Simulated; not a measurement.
C7H7CoO3⁺, that is Co(methallyl)(CO)3 with one electron fewer, relaxed as a doublet with UKS PBE-D4/def2-SVP, starting from the PBE-D4/def2-SVP geometry of the neutral singlet. Force threshold 0.03 eV/Å.

Start:

Cartesian coordinates in Å:
```
Co 0.7867 -0.5405 -0.2679
C -0.9843 0.0536 -1.2132
C -0.7606 0.7228 0.0316
C -1.6497 0.5402 1.2351
C 0.4413 1.4987 0.0593
H -0.6877 0.5329 -2.1588
H -1.8182 -0.6622 -1.2948
H -2.4432 1.3195 1.2393
H -2.1517 -0.4470 1.2266
H -1.0820 0.6368 2.1812
H 0.7822 2.0215 -0.8475
H 0.7632 1.9547 1.0094
C 1.7671 -0.6082 1.1996
O 2.4239 -0.6351 2.1563
C 1.9311 -0.4514 -1.6599
O 2.6937 -0.4414 -2.5329
C 0.1915 -2.2018 -0.1946
O -0.2034 -3.2931 -0.1688
```

```tsv
step	energy (eV)	largest force component (eV/Å)	SCF passes
1	-51099.7818	2.189	41
2	-51100.1866	0.809	32
3	-51100.2468	0.210	31
4	-51100.2561	0.112	26
5	-51100.2578	0.053	27
6	-51100.2585	0.039	26
7	-51100.2590	0.044	25
8	-51100.2592	0.022	26
```

Force components are those of the run's own axes.

End:

```xyz
18

Co    0.697   -0.587   -0.115
C    -1.040    0.054   -1.174
C    -0.837    0.817    0.009
C    -1.726    0.641    1.210
C     0.400    1.514    0.108
H    -0.632    0.395   -2.139
H    -1.901   -0.632   -1.239
H    -2.502    1.439    1.174
H    -2.264   -0.327    1.206
H    -1.184    0.767    2.167
H     0.883    1.930   -0.791
H     0.683    1.988    1.061
C     1.956   -0.629    1.205
O     2.757   -0.648    2.023
C     1.866   -0.490   -1.539
O     2.594   -0.435   -2.421
C     0.260   -2.348   -0.304
O    -0.010   -3.452   -0.438
```

By distances, no bond broke or formed. The bond that changes most is Co1–C3, from 2.02 to 2.08 Å (atoms count from 1).

No frequencies were taken in this run, so the end may be a saddle point.

Run time 23 s (2 threads of AMD EPYC 7R13 on a shared host and a share (18 GiB) of an NVIDIA H100 80GB HBM3), peak host memory 0.87 GiB.
